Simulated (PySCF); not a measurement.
# Steps of a relaxation of [WO(CN)4]−

[WO(CN)4]− (doublet). PySCF 2.14.0, UKS r2SCAN, W def2-SVP with ECP60, O def2-SVP, C def2-SVP, N def2-SVP; non-relativistic Hamiltonian with scalar-relativistic core potentials where named; density fitting; no spin-orbit coupling. Origin of the start: template. Columns: position (Å) and force (eV/Å). Energies are counted from the last step; some of the 12 steps are shown. Forces carry noise of the integration grid, about 0.01 to 0.03 eV/Å.

Run from Python with OMP_NUM_THREADS=4. Where DIIS fails, smearing, a level shift and second-order steps follow.
It took 110 s on 4 threads of Intel(R) Xeon(R) 6975P-C (Granite Rapids), on a shared host, from the converged density of the start.

```xyz
10
step 0  E = 2.857 eV
W     0.0000    0.0000    0.1500    -0.30    0.00  -15.29
O     0.0000    0.0000    1.6596     0.23    0.00   22.16
C     0.0000    0.0000   -1.9020    -0.08    0.00   -4.08
N     0.0000    0.0000   -3.0720     0.01    0.00   -1.02
C     2.0520    0.0000    0.1500    -0.19    0.00   -0.41
N     3.2220    0.0000    0.1500     0.71    0.00    0.04
C    -1.0260    1.7771    0.1500     0.27    1.68   -0.88
N    -1.6110    2.7903    0.1500    -0.46    0.14    0.18
C    -1.0260   -1.7771    0.1500     0.27   -1.68   -0.88
N    -1.6110   -2.7903    0.1500    -0.46   -0.14    0.18
```

```xyz
10
step 4  E = 0.016 eV
W     0.0000    0.0000    0.3214    -0.66    0.00    0.01
O     0.0000    0.0000    2.0576     0.42    0.00    0.04
C     0.0000    0.0000   -1.9524    -0.08    0.00    0.11
N     0.0000    0.0000   -3.1280     0.01    0.00    0.06
C     2.0837    0.0000    0.0754    -0.67    0.00    0.39
N     3.2580    0.0000    0.0703     0.04    0.00   -0.13
C    -1.0418    1.8045    0.0754     0.59    0.41   -0.27
N    -1.6290    2.8215    0.0703    -0.12   -0.20    0.03
C    -1.0419   -1.8045    0.0754     0.59   -0.41   -0.27
N    -1.6290   -2.8215    0.0703    -0.12    0.20    0.03
```

```xyz
10
step 7  E = 0.001 eV
W     0.0000    0.0000    0.3730    -0.73    0.00   -0.04
O     0.0000    0.0000    2.1133     0.45    0.00    0.01
C     0.0000    0.0000   -1.8922    -0.08    0.00   -0.02
N     0.0000    0.0000   -3.0677     0.01    0.00    0.04
C     2.0548    0.0000    0.0595    -0.47    0.00    0.48
N     3.2275    0.0000    0.0102     0.16    0.00   -0.14
C    -1.0274    1.7795    0.0595     0.50    0.55   -0.19
N    -1.6138    2.7951    0.0102    -0.17   -0.10    0.03
C    -1.0274   -1.7795    0.0595     0.50   -0.55   -0.19
N    -1.6138   -2.7951    0.0102    -0.17    0.10    0.03
```

Where does the relaxation end?

It converges at step 11 in C3v:
```xyz
10
step 11  E = 0
W     0.0000    0.0000    0.3813
O     0.0000    0.0000    2.1220
C     0.0000    0.0000   -1.8804
N     0.0000    0.0000   -3.0557
C     2.0577    0.0000    0.0651
N     3.2295    0.0000   -0.0089
C    -1.0288    1.7820    0.0651
N    -1.6147    2.7968   -0.0089
C    -1.0289   -1.7820    0.0651
N    -1.6147   -2.7968   -0.0089
```

How did the contacts change?


| contact | start (Å) | end (Å) |
| --- | --- | --- |
| W1–O2 (O) | 1.510 | 1.741 |
| W1–C3 (CN) | 2.052 | 2.262 |
| W1–C5 (CN) | 2.052 | 2.082 |
| W1–C7 (CN) | 2.052 | 2.082 |
| W1–C9 (CN) | 2.052 | 2.082 |


No frequency check is given that shows the relaxed geometry to be a minimum. Open shells may have lower solutions than the one found.
